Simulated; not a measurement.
A set of 12 reactions (redistribution), with CCSD(T)/CBS values in kJ/mol:

| reaction | ΔE |
| --- | --- |
| `C[O][Al]([OH])[O][SiH3]` + `[OH][In]([F])[F]` → `C[O][Al]([OH])[OH]` + `[F][In]([F])[O][SiH3]` | 10.6 |
| `C[CH2][GeH2][CH3]` + `[BH2][GaH][SiH2]C` → `[BH2][GaH][GeH2][CH3]` + `CC[SiH2]C` | -31.0 |
| `OB[Si](F)([SiH3])Cl` + `CS[SiH3]` → `CSBO` + `F[Si]([SiH3])([SiH3])Cl` | -38.1 |
| `[OH][GeH2][SnH3]` + `N[SiH](O)Cl` → `[OH][GeH2][SiH](O)Cl` + `[NH2][SnH3]` | 112.8 |
| `CO[SiH2]S[SiH3]` + `OB[SiH3]` → `CO[SiH2][SiH3]` + `OBS[SiH3]` | -10.6 |
| `[NH2][Cd][F]` + `CCB(O)O` → `C[CH2][Cd][F]` + `NB(O)O` | -79.7 |
| `OC[SiH](F)S` + `C[S][Zn][OH]` → `OC[SiH](O)S` + `C[S][Zn][F]` | 6.5 |
| `[F][GeH2][GeH3]` + `[SiH3][GeH2][SiH2][GeH2][GeH3]` → `[GeH3][GeH2][GeH2][GeH3]` + `F[SiH2][GeH2][SiH3]` | -84.6 |
| `C[SiH]1CSS1` + `[SiH3]/N=[CH]\[GeH3]` → `[SiH3][SiH]1CSS1` + `C/N=[CH]\[GeH3]` | 92.8 |
| `[NH2][Al]([NH2])[SiH2][SiH3]` + `OBS` → `[SiH3][SiH2]BS` + `[NH2][Al]([NH2])[OH]` | 6.6 |
| `C[SiH2]C[SiH2]F` + `CO[Si](Cl)(Cl)Cl` → `C[SiH2]C[SiH2]Cl` + `CO[Si](F)(Cl)Cl` | -12.8 |
| `C[O][Ge]([F])([Cl])[SeH]` + `S[SiH]1C[SiH2]1` → `[SeH][SiH]1C[SiH2]1` + `C[O][Ge]([F])([SH])[Cl]` | 2.6 |

Program: an electronic-structure code. Geometries: PBE0-D4/def2-TZVP. ΔE: electronic, gas phase. CCSD(T)/CBS adds triple-zeta CCSD(T) − MP2 to the extrapolated MP2 energy (def2 sets, frozen cores). This one scheme is used for every species. Double bonds are as drawn, so ΔE can hold a change between cis and trans. Functionals use def2-TZVPP. B3LYP here is the variant with VWN-RPA as its local correlation; programs differ in this. Elements past krypton have def2 core potentials. For Cd, Ga, Ge, In, Se, Sn outer-core shells are correlated without core-valence functions, which leaves a few kJ/mol of doubt a bond. Scalar relativity is left out up to krypton. One conformer a species, not always the lowest. Close contacts that the SMILES don't draw, and that count in the energies: S···Si 2.68 Å in `C[SiH]1CSS1`; S···Si 2.66 Å in `[SiH3][SiH]1CSS1`.

Task: Give the mean, mean absolute and largest difference (level minus CCSD(T)/CBS, kJ/mol) for: r2SCAN-D4, PBE0-D4, ωB97X-V, B2PLYP, r2SCAN, PBE0, B3LYP, HF/def2-TZVPP, MP2/def2-TZVPP, SCS-MP2/def2-TZVPP, CCSD/def2-TZVPP, SCS-MP2/def2-QZVPP, MP2/CBS(def2), CCSD/CBS(def2). (Best estimate.)

Result: The calculation gave: 
```tsv
level	mean	mean absolute	largest
r2SCAN-D4	-0.3	3.5	-7.6
PBE0-D4	-0.3	5.1	13.1
ωB97X-V	1.2	2.5	8.6
B2PLYP	0.0	2.5	-5.1
r2SCAN	-0.6	3.6	-7.7
PBE0	-1.0	5.0	13.4
B3LYP	-0.6	3.4	-8.1
HF/def2-TZVPP	1.0	6.0	14.1
MP2/def2-TZVPP	0.5	2.3	-7.8
SCS-MP2/def2-TZVPP	0.8	1.9	6.9
CCSD/def2-TZVPP	0.3	1.3	2.8
SCS-MP2/def2-QZVPP	0.8	2.3	8.5
MP2/CBS(def2)	0.4	3.3	9.4
CCSD/CBS(def2)	0.1	1.4	3.6
```

The largest T1 diagnostic in the set is 0.018, for `[OH][In]([F])[F]` (customary mark 0.02).

CCSD(T)/CBS is a level of theory with its own doubt, and the functionals carry their triple-zeta basis error, so these figures describe this set and don't rank the functionals.

Wall-clock times of runs on species here (5 to 17 atoms): PBE0-D4/def2-TZVPP single point (48 runs), 0.85 to 12 s each on 2 to 4 threads, plus one NVIDIA H100 GPU for 6 of the runs; r2SCAN-D4/def2-TZVPP single point (48 runs), 1.4 to 13 s each on 2 to 4 threads, plus one NVIDIA H100 GPU for 6 of the runs; MP2/def2-QZVPP single point (44 runs), 3.4 to 38 s each on 2 to 4 threads, plus one NVIDIA H100 GPU for 7 of the runs; CCSD(T)/def2-QZVPP single point (2 runs), 9.1 to 37 s each on one NVIDIA H100 GPU, with 2 threads; CCSD(T)/def2-TZVPP single point (46 runs), 3.8 s to 15 min each on 2 to 4 threads, plus one NVIDIA H100 GPU for 9 of the runs; PBE0-D4/def2-TZVP vibrational analysis (33 runs), 20 s to 4.5 min each on 2 to 4 threads, plus one NVIDIA H100 GPU for 3 of the runs. They ran on various AMD EPYC, Arm Neoverse and Intel Xeon processors (where recorded). Some hosts and some GPUs were shared, and the program was a development build.
